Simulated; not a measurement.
Effect of the nuclear size on neutral oganesson, [Rn] 5f14 6d10 7s2 7p6. Calculated with a radial shooting solver on a logarithmic mesh with Libxc functionals: Dirac Kohn-Sham, exchange-only LDA, spin-unpolarised, spherical densities, finite nucleus; Fermi nuclear charge, rms radius 6.14 fm. The rms radius is varied about that value; shifts are against it.

| rms radius (fm) | total energy shift (eV) | density at nucleus (e/bohr^3) | 1s1/2 shift (meV) | 2s1/2 shift (meV) | 6s1/2 shift (meV) | 6p1/2 shift (meV) | 7s1/2 shift (meV) | 7p1/2 shift (meV) | 7p3/2 shift (meV) |
|---|---|---|---|---|---|---|---|---|---|
| 5.1352 | -1540 | 7.349e+07 | -529000 | -122000 | -710 | -138 | -123 | -16.6 | 4.26 |
| 5.7241 | -633 | 6.541e+07 | -217000 | -49900 | -290 | -56.5 | -50.4 | -6.81 | 1.75 |
| 6.1352 | 0 | 6.072e+07 | 0.000 | 0.000 | 0.000 | 0.000 | 0.000 | 0.000 | 0.000 |
| 6.3622 | 348 | 5.84e+07 | 119000 | 27400 | 160 | 31.2 | 27.7 | 3.76 | -0.965 |
| 6.7487 | 939 | 5.482e+07 | 322000 | 74000 | 430 | 84.3 | 74.6 | 10.1 | -2.61 |

Slopes of the eigenvalues against <r^2> in GHz/fm^2, as finite differences over the two radii next to the reference (eigenvalue slopes, not the field-shift constants of lines): 1s1/2 1.06e+07, 2s1/2 2430000, 6s1/2 14100, 6p1/2 2750, 7s1/2 2450, 7p1/2 331, 7p3/2 -85.1.

Time and hardware: 5 timed runs behind this took 0.28 to 0.29 s of wall time each (median 0.28 s), on one thread (processor not recorded).
